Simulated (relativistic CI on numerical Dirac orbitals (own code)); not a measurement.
Sensitivity of the levels of Am25+ to α

Computed by Dirac-Coulomb-Breit CI, separate exchange-only KLI orbitals for each configuration, derivatives by finite differences, unscaled Slater integrals, QED left out (own radial code, finite nucleus).

Configuration list (outside the closed core [Kr] 4d10 4f14 5s2): 5p6 5d2, 5p6 5d 5f, 5p5 5d3, 5p6 5f2, 5p6 5d 6s, 5p6 5d 6p, 5p6 5f 6s. Double excitations out of closed p, d and f shells are left out; levels of such configurations are missing from the list, as are those of other unlisted configurations, and high levels can miss mixing partners.

With x = (α/α₀)² − 1 an excitation energy changes as ω = ω₀ + qx; K = 2q/ω₀ is the relative enhancement. Terms are leading LS components, so labels can repeat.

Lowest level 5p6 5d2 3F_2.

```csv
Level,ω₀ (cm⁻¹),q (cm⁻¹),K
5p6 5d2 3P_0,41244,3971,0.193
5p6 5d2 3F_3,102880,109700,2.13
5p6 5d2 3P_2,122443,108900,1.78
5p6 5d2 3P_1,128981,109900,1.7
5p6 5d2 1G_4,130558,112600,1.72
5p6 5d2 3F_4,222892,217300,1.95
5p6 5d2 3P_2,236017,219900,1.86
5p6 5d2 1S_0,280949,216200,1.54
5p5 5d3 3D°_2,866906,51390,0.119
5p5 5d3 5D°_1,874769,58260,0.133
5p5 5d3 5D°_0,884011,54100,0.122
5p5 5d3 3F°_3,894626,51700,0.116
5p5 5d3 5F°_3,949540,154400,0.325
5p5 5d3 5S°_2,960225,159800,0.333
5p5 5d3 5G°_4,963384,159600,0.331
5p5 5d3 3F°_2,971814,160500,0.33
5p5 5d3 5D°_1,976602,159400,0.326
5p5 5d3 3G°_5,982761,161100,0.328
5p5 5d3 3G°_3,983395,159500,0.324
5p5 5d3 3F°_4,984787,158400,0.322
5p5 5d3 3P°_0,985592,151100,0.307
5p5 5d3 3H°_6,990471,155600,0.314
5p5 5d3 3G°_4,1003163,159600,0.318
```

At this charge energies of transitions that change n are usually good to better than 1 %, and those within a shell (Δn = 0) to a few per cent. Terms inside the open d or f shell come out too wide with unscaled integrals, by 10 to 20 % near the neutral atom and by less at high charge.
